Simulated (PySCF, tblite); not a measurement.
Isomers of C6H8N2O. Method: GFN2-xTB as coded in tblite; computed harmonic values from a numerical Hessian at the method's own geometry, unscaled. Against measured fundamentals such values can be off by several per cent, at times by over 20. One conformer each.

Electronic energies: PBE0/pcSseg-1 single points on the GFN2-xTB geometries (PySCF, gas phase).

```json
{"SMILES": "C=Cc1n[nH]cc1OC", "electronic energy, lowest = 0 (kcal/mol)": "26.6"}
{"SMILES": "COc1cc(C)cnn1", "electronic energy, lowest = 0 (kcal/mol)": "14.0"}
{"SMILES": "CC(=O)/N=C/C#CCN", "electronic energy, lowest = 0 (kcal/mol)": "46.9"}
{"SMILES": "Cc1nnc(C2CC2)o1", "electronic energy, lowest = 0 (kcal/mol)": "16.6"}
{"SMILES": "Cc1cnn(C)c1C=O", "electronic energy, lowest = 0 (kcal/mol)": "0.0"}
{"SMILES": "C=N[C@@H]1C=C[C@H]1NC=O", "electronic energy, lowest = 0 (kcal/mol)": "37.4"}
{"SMILES": "COc1ccc(C)nn1", "electronic energy, lowest = 0 (kcal/mol)": "13.6"}
```

Problem. How do GFN2-xTB zero-point energies change the relative energies?

Solution. 
| SMILES | ZPE (kcal/mol) | of it from modes above 1550 cm⁻¹ | electronic (kcal/mol) | with ZPE, lowest = 0 (kcal/mol) | lowest mode (cm⁻¹) | rings |
| --- | --- | --- | --- | --- | --- | --- |
| Cc1cnn(C)c1C=O | 83.1 | 39.1 | 0.0 | 0.0 | 71 | 1 |
| COc1ccc(C)nn1 | 82.8 | 36.9 | 13.6 | 13.3 | 77 | 1 |
| COc1cc(C)cnn1 | 82.9 | 36.9 | 14.0 | 13.8 | 41 | 1 |
| Cc1nnc(C2CC2)o1 | 84.1 | 39.7 | 16.6 | 17.5 | 60 | 2 |
| C=Cc1n[nH]cc1OC | 83.0 | 40.2 | 26.6 | 26.4 | 76 | 1 |
| C=N[C@@H]1C=C[C@H]1NC=O | 81.9 | 42.2 | 37.4 | 36.2 | 45 | 1 |
| CC(=O)/N=C/C#CCN | 80.9 | 45.8 | 46.9 | 44.7 | 9i | 0 |

The zero-point energies span 3.2 kcal/mol, from `CC(=O)/N=C/C#CCN` to `Cc1nnc(C2CC2)o1`. Slightly imaginary modes are left out of the zero-point energy: `CC(=O)/N=C/C#CCN` 8.5i cm⁻¹. The order is unchanged.

Problem. And how do the electronic energies of GFN2-xTB itself compare?

Solution. `Cc1cnn(C)c1C=O` 0.0; `COc1ccc(C)nn1` 5.6; `COc1cc(C)cnn1` 5.4; `Cc1nnc(C2CC2)o1` 2.8; `C=Cc1n[nH]cc1OC` 20.1; `C=N[C@@H]1C=C[C@H]1NC=O` 45.3; `CC(=O)/N=C/C#CCN` 53.0 kcal/mol, lowest = 0. Against the energies above, taken from the same isomer `Cc1cnn(C)c1C=O`, the largest difference is 13.8 kcal/mol.

Problem. What do entropy and thermal enthalpy add at 298.15 K and 1 bar (rigid rotor, harmonic oscillator, one conformer each)?

Solution. 
| SMILES | point group | symmetry number | S (cal/(mol K)) | H − H(0) (kcal/mol) | ZPE + H − H(0) − TS (kcal/mol) |
| --- | --- | --- | --- | --- | --- |
| Cc1cnn(C)c1C=O | Cs | 1 | 94.0 | 6.37 | 61.5 |
| COc1ccc(C)nn1 | Cs | 1 | 92.0 | 6.16 | 61.6 |
| COc1cc(C)cnn1 | C1 | 1 | 93.3 | 6.20 | 61.3 |
| Cc1nnc(C2CC2)o1 | Cs | 1 | 90.9 | 5.83 | 62.8 |
| C=Cc1n[nH]cc1OC | Cs | 1 | 91.9 | 6.16 | 61.7 |
| C=N[C@@H]1C=C[C@H]1NC=O | C1 | 1 | 93.1 | 6.19 | 60.3 |

Not tabulated: `CC(=O)/N=C/C#CCN` (lowest mode only 8i cm⁻¹).

Wall times with 17 atoms in the input, where recorded: PBE0/pcSseg-1 NMR shielding in PySCF (7 runs), 29 s to 1.7 min each. They ran on one thread of various Arm Neoverse and Intel Xeon processors (where recorded). The times give a sense of scale. Some hosts were shared, so the times are rough.
